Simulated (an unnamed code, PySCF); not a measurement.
H₇NSi₂, charge +1, doublet, geometry from GFN2-xTB (a state made from the parent by changing its charge; the spin is typed, not shown lowest), with bond 5-1 at 2.4 times its length. Base run: CASSCF(5,7)/6-31G (PySCF).

Here is a job for PySCF.
```python
from pyscf import gto, scf, mcscf
import numpy

mol = gto.Mole()
mol.atom = '''
    Si    1.578387   -0.219267    0.331309
    N    -0.035482   -0.414052   -0.336083
    Si   -1.559366    0.441227   -0.151145
    H     2.431570   -0.151170   -0.870616
    H     1.475001    2.583731    2.401071
    H     1.827076   -1.524122    0.976743
    H    -0.102774   -1.199293   -0.973455
    H    -2.498376   -0.628416    0.237833
    H    -1.886195    0.834239   -1.536715
    H    -1.324527    1.511030    0.802789
'''
mol.basis = '6-31g'
mol.charge = 1
mol.spin = 1
mol.verbose = 4
mol.build()

mf = scf.ROHF(mol)
mf.kernel()
mc = mcscf.CASSCF(mf, 7, 5)
mc.fix_spin_(ss=0.75)
mc.kernel()
occ = numpy.linalg.eigvalsh(mc.fcisolver.make_rdm1(mc.ci, mc.ncas, mc.nelecas))[::-1]
ss = mc.fcisolver.spin_square(mc.ci, mc.ncas, mc.nelecas)[0]
print('natural occupations', occ.round(4), ' <S^2>', round(ss, 4))
```

Programs used: unnamed code, PySCF; a row that names a program was run with it.

Each row names what was changed in the base input (with any setting that the change needs).

```tsv
change	ΔE vs base (kcal/mol)	natural occupations	<S^2> of the state
base	0.000	1.98 1.29 1.00 0.71 0.02 0.00 0.00	0.75
code = unnamed	-3.72	-	-
state_average = 2 states	0.084	-	-
code = unnamed; correction = SC-NEVPT2, all electrons	?	-	-
conv_tol = 1e-5	0.001	1.98 1.30 1.00 0.71 0.02 0.00 0.00	0.75
fix_spin_ = off	0.000	1.98 1.29 1.00 0.71 0.02 0.00 0.00	0.75
active space = 5 electrons, 6 orbitals	0.85	1.98 1.29 1.00 0.71 0.02 0.00	0.75
orbitals = fixed (CASCI); correction = SC-NEVPT2	-99.8	2.00 2.00 1.00 0.00 0.00 0.00 0.00	0.75
correction = SC-NEVPT2	?	1.98 1.29 1.00 0.71 0.02 0.00 0.00	0.75
orbitals = fixed (CASCI)	36.72	2.00 2.00 1.00 0.00 0.00 0.00 0.00	0.75
active space = 7 electrons, 6 orbitals	?	?	0.75
```

Task: Complete the blanks.

Result: 
- code = unnamed; correction = SC-NEVPT2, all electrons, ΔE vs base (kcal/mol): -108.4
- correction = SC-NEVPT2, ΔE vs base (kcal/mol): -103.1
- active space = 7 electrons, 6 orbitals, ΔE vs base (kcal/mol): 13.58
- active space = 7 electrons, 6 orbitals, natural occupations: 2.00 1.98 1.96 1.00 0.04 0.02

Active orbitals are taken around the Fermi level unless the row says otherwise; CASSCF can end in different local minima, and two programs can end on different orbitals. State-averaged rows give the lowest state.

Open shells are given as the SCF converged; they aren't shown to be the lowest states, and a large step between rows can be another state.

The unnamed code warned in this series: other orbitals give a lower active-space energy.
